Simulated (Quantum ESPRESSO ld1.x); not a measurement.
All-electron atom: the uranium ion U44+ in [Kr] 4d10 4f2. All-electron calculation, scalar-relativistic Kohn-Sham, LDA (Slater exchange, Perdew-Zunger correlation), spin-polarised, spherical densities, point nucleus; open shells are filled with parallel spins first. Program: ld1.x of Quantum ESPRESSO 7.5.

Radial electron density D(r) = 4 pi r^2 rho(r):

r (bohr)  D(r) (e/bohr)  spin D(r)
0.002042          52.61  -0.000296
0.002302          59.83  -0.000334
0.002596          67.62  -0.000373
0.002927          75.89  -0.000414
0.0033            84.50  -0.000456
0.003721          93.27  -0.000498
0.004195          101.9  -0.000538
0.00473           110.2  -0.000577
0.005333          117.7  -0.000613
0.006013          124.1  -0.000649
0.00678           128.9  -0.000686
0.007644          131.9  -0.000730
0.008619          132.8  -0.000790
0.009718          131.7  -0.000878
0.01096           128.9   -0.00101
0.01235           124.9   -0.00121
0.01393           120.7   -0.00150
0.0157            117.5   -0.00190
0.01771           116.6   -0.00242
0.01996           119.2   -0.00303
0.02251           126.0   -0.00369
0.02518           135.9   -0.00424
0.02839           149.2   -0.00457
0.03201           163.0   -0.00430
0.03609           174.5   -0.00288
0.04069           180.6   0.000631
0.04588           179.5    0.00792
0.05173           171.6     0.0221
0.05832           159.8     0.0491
0.06576           148.9     0.0991
0.07414           143.8      0.190
0.08359           147.1      0.348
0.09425           156.7      0.614
0.1063            166.5       1.03
0.1198            168.3       1.66
0.1351            156.7       2.52
0.1523            133.0       3.62
0.1717            105.5       4.88
0.1936            84.93       6.15
0.2183            77.76       7.20
0.2462            81.93       7.76
0.2775            88.22       7.65
0.3129            86.85       6.81
0.3528            74.01       5.42
0.3978            53.31       3.82
0.4485            32.02       2.34
0.5057            15.82       1.23
0.5702            6.336      0.542
0.6429            2.017      0.196
0.7249           0.4993     0.0569
0.8173          0.09368     0.0128
0.9215          0.01294    0.00217
1.039          0.001272   0.000265

D(r) has 4 maxima, at r = 0.00855, 0.0423, 0.115, 0.291 bohr, and minima at 0.0173, 0.0753, 0.220 bohr, inside which lie 1.84, 10.95, 29.47 electrons.

Cost: the calculation behind this took 0.86 s on one thread (processor not recorded).
